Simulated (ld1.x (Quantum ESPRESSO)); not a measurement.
Pseudopotential generation for platinum (Pt): ultrasoft, PBE, scalar-relativistic.

| Quantity | Value |
| --- | --- |
| Element | Pt |
| Generator | ld1.x (Quantum ESPRESSO) 7.5 |
| Type | ultrasoft |
| Functional | PBE |
| Relativity | scalar-relativistic |
| Frozen core | [Xe] 4f14 |
| Valence charge | 10 |
| Reference configuration | 5d10 6s0 6p0 |
| Partial waves | 6s (bound, empty): rcut 1.55, rcutus 2.05 bohr; 6s channel at 3.6 Ry: rcut 1.55, rcutus 2.05 bohr; 6p (bound, empty): rcut 4.05, rcutus 4.50 bohr; 6p channel at 0.35 Ry: rcut 4.05, rcutus 4.50 bohr; 5d (bound): rcut 1.30, rcutus 1.45 bohr; 5d channel at 0.2 Ry: rcut 1.30, rcutus 1.45 bohr |
| Local potential | all-electron potential smoothed inside 2.70 bohr (lloc = -1) |
| Core correction | a·sin(br)/r model core, default radius (core density twice the valence density) |
| Augmentation charge | PSQ, radius 1.45 bohr |

(1) Is a potential produced?

Answers

(1) No. ld1.x (Quantum ESPRESSO) 7.5 stopped with "find_q: problem finding q": no Bessel wave vectors were found that match the logarithmic derivative at the chosen radius.

The calculation behind this lasted 0.19 s of wall time on one thread (processor not recorded).
